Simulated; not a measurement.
Relaxations of different proposals for one formula. [WCl5]+, drawn as [Cl][W+]([Cl])([Cl])([Cl])[Cl]. Multiplicity 1 throughout.

Atoms are numbered as in this geometry, which each start damages in one way:

```xyz
6

W     -0.0008    -0.0036    -0.0025
Cl     1.8372    -0.4012    -1.1186
Cl     0.8923    -0.9574     1.8108
Cl    -0.8917     0.9625    -1.8084
Cl    -1.6185    -1.4731     0.0163
Cl    -0.2185     1.8728     1.1023
```
Charge +1, spin multiplicity 1.

Method: PBE0/def2-TZVP with def2 ECPs, restricted as run.

|  | start | first stationary point | final structure | point group | ΔE (kcal/mol) |
|---|---|---|---|---|---|
| A | every atom displaced at random, sigma 0.20 A | minimum | same bonds | D3h | 0.0 |
| B | bond W1-Cl2 stretched by 0.5 A | minimum | same bonds | D3h | 0.0 |
| C | all coordinates scaled by 0.88 | minimum | same bonds | D3h | 0.0 |
| D | bond W1-Cl5 stretched by 0.9 A | minimum | same bonds | D3h | 0.0 |
| E | every atom displaced at random, sigma 0.10 A | minimum | same bonds | D3h | 0.0 |
| F | every atom displaced at random, sigma 0.30 A | minimum | same bonds | D3h | 0.0 |
| G | positions of W1 and Cl5 exchanged | not proven a minimum | lost W–Cl; formed Cl–Cl (bonds: 1 Cl–Cl, 4 Cl–W) | Cs | 54.9 |

ΔE is the electronic energy of the final structure above the lowest one found. Bonds are judged by distance (1.2 times the sum of covalent radii, 1.32 for bridging hydrogen, 1.5 where pieces are held stiffly; atoms across a flat four-ring of two O, N, S or halogen bridges, and doubly bridged s-block atoms, are not joined). A few starts can't show that the lowest structure is among them.
Spin–orbit coupling is left out, which matters for heavy atoms.
G: The multiplicity was held at 1; other spin states were not compared, and one may lie lower.
